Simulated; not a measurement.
Consider the formal exchange of groups at a C–B bond: `CBC(C)C` + CH₃OH → `CC(C)CO` + `BC`.

Computed with an electronic-structure code on PBE0-D4/def2-TZVP structures; ΔE is electronic, products minus reactants. CBS: MP2 limit from def2 TZ/QZ plus the TZ coupled-cluster correction, frozen cores. This one scheme is used for every species. Functionals use def2-TZVPP. One conformer a species, not always the lowest.

```
             level  ΔE (kcal/mol)
         r2SCAN-D4            5.2
    MP2/def2-TZVPP            4.3
CCSD(T)/def2-TZVPP            4.2
    CCSD/CBS(def2)            4.7
```

(1) What does CCSD(T)/CBS give? (Best estimate.)

Largest T1 diagnostic among the species: 0.009.

Answers

(1) Computed: +4.6 kcal/mol. The listed levels differ from it by 0.6, -0.3, -0.4, 0.1 kcal/mol.

CCSD(T)/CBS has its own doubt, a few kJ/mol and more with outer-core shells, so smaller differences from it don't rank the levels.

Wall times of runs on species here: PBE0-D4/def2-TZVP vibrational analysis (3 runs), 29 s to 4.8 min each. They ran on 2 threads (processor not recorded), plus one NVIDIA H100 GPU for one of the runs. Some shared GPUs; development build.
